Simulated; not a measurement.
Reactions of Cl₂H₄SSi₂ (`[SiH3]S[SiH](Cl)Cl`).

Program: an electronic-structure code. Geometries: PBE0-D4/def2-TZVP. ΔE: electronic, gas phase. CCSD(T)/CBS is the MP2 limit (def2-TZVPP, def2-QZVPP) plus CCSD(T) − MP2 in def2-TZVPP, frozen cores. This one scheme is used for every species, atoms too. For atomizations the MP2-based limit and the directly extrapolated one differ by several kJ/mol either way, and by 10 to 25 for some Ge, Se and Sn compounds, so smaller differences from it don't rank the levels. Open shells (•) are unrestricted, without spin–orbit coupling. Spin–orbit coupling would lower the free atoms: a little for Cl, S, Si. Elements past krypton have def2 core potentials. Bonds to Br, Te are less sure, by a few kJ/mol each and by 10 to 20 or more in all where they break to atoms, as the def2 sets lack core-valence functions. Scalar relativity is left out up to krypton. Each species was taken in one conformer, which may not be the lowest.

(1) Order these by ΔE at CCSD(T)/CBS, lowest first. (Best estimate.)
A. `[SiH3]S[SiH](Cl)Cl` + H–F → `F[SiH](Cl)Cl` + `[SiH3]S`
B. `[SiH3]S[SiH](Cl)Cl` → `[SiH3][S]`• + `Cl[SiH]Cl`•
C. `[SiH3]S[SiH](Cl)Cl` + `O[SiH](O)Br` → `O[SiH](Br)O[SiH3]` + `S[SiH](Cl)Cl`
D. `[SiH3]S[SiH](Cl)Cl` + `OC[TeH]` → `[SiH3]OC[TeH]` + `S[SiH](Cl)Cl`
E. `[SiH3]S[SiH](Cl)Cl` → 2 Cl• + 4 H• + S• + 2 Si•
F. `[SiH3]S[SiH](Cl)Cl` + `O[SiH3]` → `[SiH3]O[SiH](Cl)Cl` + `[SiH3]S`
G. `[SiH3]S[SiH](Cl)Cl` + `S[SiH2]Cl` → `Cl[SiH2]S[SiH](Cl)Cl` + `[SiH3]S`

Largest T1 diagnostic: 0.014, for `[SiH3][S]`•.

Answers

(1) A (-17.2 kcal/mol), F (-14.6 kcal/mol), C (-9.8 kcal/mol), D (-5.1 kcal/mol), G (+1.0 kcal/mol), B (+94.6 kcal/mol), E (+666.7 kcal/mol).

Wall-clock times of runs on species here (2 to 10 atoms): PBE0-D4/def2-TZVPP single point (15 runs), 0.15 to 9 s each on 2 to 4 threads, plus one NVIDIA H100 GPU for one of the runs; PBE0-D4/def2-TZVP vibrational analysis (12 runs), 1.2 s to 3 min each on 2 to 4 threads. They ran on various AMD EPYC and Arm Neoverse processors (where recorded). Some hosts and some GPUs were shared, so the times are rough. The program was a development build.
